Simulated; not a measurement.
The lead ion Pb11+, 71 electrons, occupied as [Xe] 4f14 5d3 (the NIST ground configuration). Calculated with a radial shooting solver on a logarithmic mesh with Libxc functionals: Dirac Kohn-Sham, PBEsol, spin-unpolarised, spherical densities, finite nucleus; open shells are shared between the two j in proportion to 2j + 1; Fermi nuclear charge, rms radius 5.5012 fm.

Unscreened Slater integrals over Kohn-Sham orbitals (cm^-1). Large and small components are both included.

integral          value
F0(5d5/2,5d5/2)  181560
F2(5d5/2,5d5/2)   97654
F4(5d5/2,5d5/2)   66850
F0(5d5/2,5d3/2)  183390
F2(5d5/2,5d3/2)   98542
G2(5d5/2,5d3/2)   98372
G4(5d5/2,5d3/2)   67337
F0(5d5/2,5p3/2)  193610
F2(5d5/2,5p3/2)  102510
G1(5d5/2,5p3/2)  127870
G3(5d5/2,5p3/2)   81013
F0(5d5/2,5p1/2)  199190
G3(5d5/2,5p1/2)   76072
F0(5d3/2,5d3/2)  185300
F2(5d3/2,5d3/2)   99586
F0(5d3/2,5p3/2)  195980
F2(5d3/2,5p3/2)  104380
G1(5d3/2,5p3/2)  131380
G3(5d3/2,5p3/2)   83251
F0(5d3/2,5p1/2)  201890
G1(5d3/2,5p1/2)  125380
F0(5p3/2,5p3/2)  209370
F2(5p3/2,5p3/2)  113880
F0(5p3/2,5p1/2)  217090
G2(5p3/2,5p1/2)  114450
F0(5p1/2,5p1/2)  226220

Time and hardware: the run behind this took 0.12 s of wall time on one thread (processor not recorded).
